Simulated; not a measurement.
An input meant for [closo-1,2-(Cl)2B6H4]2- (B₆H₄Cl₂²⁻) (charge -2, singlet; atoms displaced at random, 0.03 Å in each coordinate; with a point charge).

```yaml
crystal:
  periodic: [false, false, false]
  atoms:
    - {symbol: B, position_ang: [0.277244, 0.883937, -0.681240]}
    - {symbol: B, position_ang: [-1.178247, 0.380586, 0.058741]}
    - {symbol: B, position_ang: [0.231094, 0.491065, 0.929987]}
    - {symbol: B, position_ang: [-0.385905, -1.052167, 0.643790]}
    - {symbol: B, position_ang: [-0.333267, -0.645113, -1.081803]}
    - {symbol: B, position_ang: [1.112220, -0.534231, -0.109792]}
    - {symbol: Cl, position_ang: [0.897071, 2.467948, -1.659299]}
    - {symbol: H, position_ang: [-2.378760, 0.820128, 0.180361]}
    - {symbol: Cl, position_ang: [0.782586, 1.384466, 2.634147]}
    - {symbol: H, position_ang: [-0.667769, -2.064822, 1.285164]}
    - {symbol: H, position_ang: [-0.667700, -1.258456, -2.089210]}
    - {symbol: H, position_ang: [2.260968, -0.910263, -0.198982]}
basis:
  gaussian: {orbitals: cc-pVTZ-DK, point_charges: [{charge: 0.50, position_ang: [7.147, 0.547, 0.873]}]}
total_charge: 1
magnetization: {spin_polarized: true, initial_magnetization: 1}
hamiltonian: {xc: {name: wB97}}
scf: {lower_state_search: off}
output: {forces: true}
```

```sh
$ dft run in.yaml --threads 4 --pin off --events-out ev --progress --plain --max-ram 4787MiB
```

It prints (some lines left out):

```
Functional definition: wB97
2074 factors; their error is unknown
604 factors; integrals over basis functions are off by at most 2.5e-5 eV
mean field evaluation 1: about -29227.9217 eV, gradient 3.4e1 eV
mean field evaluation 2: about -29228.4030 eV, gradient 3.4e1 eV
mean field evaluation 4: about -29234.7000 eV, gradient 2.8e0 eV
mean field evaluation 8: about -29234.8059 eV, gradient 4.0e-1 eV
mean field evaluation 16: about -29235.1268 eV, gradient 1.8e0 eV
mean field -29235.39085145 eV, -1074.3807973311 hartree, gradient 2.5e-6 eV, S^2 1.788099; 0 other end points of the search recorded, 0 dependent functions left out
reference -29235.39083925 eV, -1074.3807968828 hartree; 34, 33 occupied and 270, 271 virtual orbitals, 2074 factors
Total energy: -29235.39083925 eV, -1074.3807968828 hartree
Relativity: scalar
Atom 0 at     0.277244     0.883937    -0.681240 Å, force     2.166302     5.702315    -3.959355 eV/Å
Atom 1 at    -1.178247     0.380586     0.058741 Å, force    -4.956876     1.601074     0.023116 eV/Å
Atom 2 at     0.231094     0.491065     0.929987 Å, force     2.502601     3.326801     7.115626 eV/Å
Atom 3 at    -0.385905    -1.052167     0.643790 Å, force    -0.771062    -2.960664     1.570560 eV/Å
Atom 4 at    -0.333267    -0.645113    -1.081803 Å, force    -1.187271    -1.789216    -2.755494 eV/Å
Atom 5 at     1.112220    -0.534231    -0.109792 Å, force     3.145726    -0.909360    -0.272655 eV/Å
Atom 6 at     0.897071     2.467948    -1.659299 Å, force    -1.518474    -3.869695     2.305618 eV/Å
Atom 7 at    -2.378760     0.820128     0.180361 Å, force     2.087009    -0.763351    -0.271631 eV/Å
Atom 8 at     0.782586     1.384466     2.634147 Å, force    -1.343209    -2.134665    -4.102394 eV/Å
Atom 9 at    -0.667769    -2.064822     1.285164 Å, force     0.257524     1.077516    -0.697472 eV/Å
Atom 10 at    -0.667700    -1.258456    -2.089210 Å, force     0.389066     0.582207     0.947480 eV/Å
Atom 11 at     2.260968    -0.910263    -0.198982 Å, force    -0.897728     0.125320     0.079398 eV/Å
Dipole moment:    -0.470698    -0.858258    -0.271439 e Å
Checks for a lower state left out: stability, starts, cluster_reference, orbital_swaps, neighbouring_geometries, increment
```

In this input the charge is far from what the species holds (1 typed, -2 meant). The run converged. The result belongs to that input, not to the species as meant.

DK, ANO-RCC and x2c sets are all-electron and run with scalar relativity unless a key says otherwise. The charge 1 doublet is spin-contaminated (final ⟨S²⟩ up to 1.79, 0.75 for a pure state).

Time and hardware: the calculation behind this (12 atoms in its input) took 21 s (wall time) on 4 threads of Intel Xeon at 2.7 GHz. The host was shared, so the time is rough. The program was a development build.
